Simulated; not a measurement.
Input (revPBE/def2-TZVPD):

Input:
```yaml
crystal:
  periodic: [false, false, false]
  atoms:
    - {symbol: C, position_ang: [0.03298780, 0.00617551, -0.64515009]}
    - {symbol: N, position_ang: [-0.03068425, -0.00588839, 0.58046353]}
    - {symbol: H, position_ang: [0.91618859, 0.29402212, -1.22721340]}
    - {symbol: H, position_ang: [-0.89932567, -0.28985645, 1.03486925]}
basis:
  gaussian:
    orbitals: def2-TZVPD
hamiltonian:
  xc: {name: revPBE}
magnetization: {spin_polarized: true, initial_magnetization: 1}
output: {forces: true}
```

End of the output:

```
mean field: 0.21 GiB planned
mean field evaluation 1: about -2552.1013 eV, gradient 3.6e1 eV
mean field evaluation 2: about -2535.9960 eV, gradient 6.5e1 eV
mean field evaluation 4: about -2557.4036 eV, gradient 4.1e0 eV
mean field evaluation 8: about -2557.4736 eV, gradient 5.6e-2 eV
mean field evaluation 16: about -2557.4736 eV, gradient 5.5e-5 eV
mean field -2557.47359686 eV, -93.9854211668 hartree, gradient 5.5e-5 eV, S^2 0.752771; 0 other end points of the search recorded, 0 dependent functions left out
the calculation of the forces begins
reference -2557.47364165 eV, -93.9854228127 hartree; 8, 7 occupied and 84, 85 virtual orbitals, 455 factors
Total energy: -2557.47364165 eV, -93.9854228127 hartree
Atom 0 at     0.032988     0.006176    -0.645150 Å, force    -0.206814    -0.074939    -0.890437 eV/Å
Atom 1 at    -0.030684    -0.005888     0.580464 Å, force     0.267421     0.094866     0.874180 eV/Å
Atom 2 at     0.916189     0.294022    -1.227213 Å, force     0.256328     0.083636    -0.155924 eV/Å
Atom 3 at    -0.899326    -0.289856     1.034869 Å, force    -0.316935    -0.103563     0.172181 eV/Å
Dipole moment:    -0.072757    -0.024121    -0.007727 e Å
```
